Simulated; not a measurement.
Reactions of CH₅AlO₂Si (`O=[C]([AlH2])O[SiH3]`).

Computed with an electronic-structure code on PBE0-D4/def2-TZVP structures; ΔE is electronic, products minus reactants. CCSD(T)/CBS is the MP2 limit (def2-TZVPP, def2-QZVPP) plus CCSD(T) − MP2 in def2-TZVPP, frozen cores. This one scheme is used for every species. DFT in def2-TZVPP. B3LYP here is the variant with VWN-RPA as its local correlation; programs differ in this. For Ga outer-core shells are correlated without core-valence functions, which leaves a few kJ/mol of doubt a bond. Scalar relativity is left out up to krypton. One conformer a species, not always the lowest.

```
                                                                            reaction  PBE0-D4 (kJ/mol)  B2PLYP (kJ/mol)  B3LYP-D4 (kJ/mol)  CCSD(T)/CBS(def2) (kJ/mol)
`O=[C]([AlH2])O[SiH3]` + `C[SiH2][AlH][OH]` → `C[SiH2][AlH][AlH2]` + `O=C(O)O[SiH3]`               100              136                131                         133
             `O=[C]([AlH2])O[SiH3]` + `N[SiH2]S` → `N[SiH2][S][AlH2]` + `O=CO[SiH3]`              -143             -136               -135                        -139
                          `O=[C]([AlH2])O[SiH3]` + H₂O → `[OH][AlH2]` + `O=CO[SiH3]`              -144             -155               -149                        -146
            `O=[C]([AlH2])O[SiH3]` + `[OH][GaH2]` → `[AlH2][O][GaH2]` + `O=CO[SiH3]`              -156             -166               -162                        -160
             `O=[C]([AlH2])O[SiH3]` + `COB(C)F` → `COB(F)[CH2][AlH2]` + `O=CO[SiH3]`               -29              -22                -22                         -25
                `O=[C]([AlH2])O[SiH3]` + `NB(O)F` → `OB(F)[NH][AlH2]` + `O=CO[SiH3]`              -108             -113               -109                        -111
                           `O=[C]([AlH2])O[SiH3]` + H₂O → `O=C(O)O[SiH3]` + `[AlH3]`               -18              -10                -10                           0
         `O=[C]([AlH2])O[SiH3]` + `C1N[SiH2]1` → `[AlH2][N]1C[SiH2]1` + `O=CO[SiH3]`              -122             -127               -125                        -124
```

Largest T1 diagnostic: 0.016, for `O=[C]([AlH2])O[SiH3]`.

Wall times of runs on species here (3 to 13 atoms): PBE0-D4/def2-TZVPP single point (18 runs), 0.2 to 5.5 s each on 2 to 4 threads; CCSD(T)/def2-QZVPP single point (4 runs), 1.4 to 30 s each on 2 threads, plus one NVIDIA H100 GPU for one of the runs; PBE0-D4/def2-TZVP relaxation (18 runs), 0.8 s to 3.4 min each on 2 to 4 threads; PBE0-D4/def2-TZVP vibrational analysis (16 runs), 0.8 s to 3.6 min each on 2 to 4 threads. They ran on various Arm Neoverse and Intel Xeon processors (where recorded). Some hosts and some GPUs were shared with other jobs. The program was a development build.
